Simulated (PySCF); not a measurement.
[V(NCH)5]2+: V(II) (d3), charge +2. The structure is a model geometry with rigid ligands and bond lengths from ionic radii and apical angle changed to 95.00°, not a minimum; coordination square pyramidal, point group C4v, metal–donor distances 2.15 Å.

```
16

V     0.000    0.000    0.000
N     0.000    0.000    2.150
C     0.000    0.000    3.300
H     0.000    0.000    4.380
N     2.142    0.000   -0.187
C     3.287    0.000   -0.288
H     4.363    0.000   -0.382
N    -2.142    0.000   -0.187
C    -3.287    0.000   -0.288
H    -4.363    0.000   -0.382
N     0.000    2.142   -0.187
C     0.000    3.287   -0.288
H     0.000    4.363   -0.382
N     0.000   -2.142   -0.187
C     0.000   -3.287   -0.288
H     0.000   -4.363   -0.382
```

Method (PySCF 2.14, density fitting): CASSCF(3,5) with orbitals averaged over all microstates of the shell, strongly contracted NEVPT2 on the averaged canonical orbitals; basis x2c-TZVPall on the metal, x2c-SVPall elsewhere; spin-free X2C; gas phase; spin-orbit coupling by state interaction with the mean-field operator over all roots.

Q: What is the ground state?

A: 4B1 (S = 3/2, orbital degeneracy 1), orbital occupations from the lowest 1.0 1.0 1.0 0.0 0.0, by NEVPT2.

Q: List the excited states of the same spin.

A: By NEVPT2: 4E at 7929 cm⁻¹ (1261 nm); 4A2 at 13371 cm⁻¹ (748 nm); 4B2 at 16715 cm⁻¹ (598 nm); 4E at 21160 cm⁻¹ (473 nm); 4A2 at 27245 cm⁻¹ (367 nm); 4E at 28600 cm⁻¹ (350 nm). The strongest, at 7929 cm⁻¹, has f = 7.4e-04.

Q: Which is the lowest state of another spin?

A: 2A1 at 13482 cm⁻¹ by NEVPT2; CASSCF alone puts it at 15254 cm⁻¹ above the same ground state.

Q: What ligand-field parameters describe the result?

A: At CASSCF level (the NEVPT2 levels don't fit a ligand-field model well): orbital energies 0, 0, 753, 6297, 15758 cm⁻¹; B = 866 cm⁻¹; C = 3313 cm⁻¹; B over its free-ion value at the same level 0.897; rms of the fit 379 cm⁻¹; ζ = 164 cm⁻¹ (free ion 174).

Q: What magnetic behaviour follows?

A: The ground multiplet follows a spin Hamiltonian with S = 3/2, g = 1.956, 1.956, 1.978, D = 0.52 cm⁻¹, E/|D| = 0.00 (spin-orbit part alone); the lowest levels hold 100 % of the spin-free ground state. μeff is 3.85 μB at 300 K and 3.80 μB at 10 K; the spin-only value is 3.88 μB.

The geometry is a model, and the complex may not exist in this form.

The job took 32 s on one thread of Arm Neoverse N1 (shared host), with 213 basis functions and a peak of 0.59 GiB, launched as `OMP_NUM_THREADS=1 python lf_run.py task.json out`.
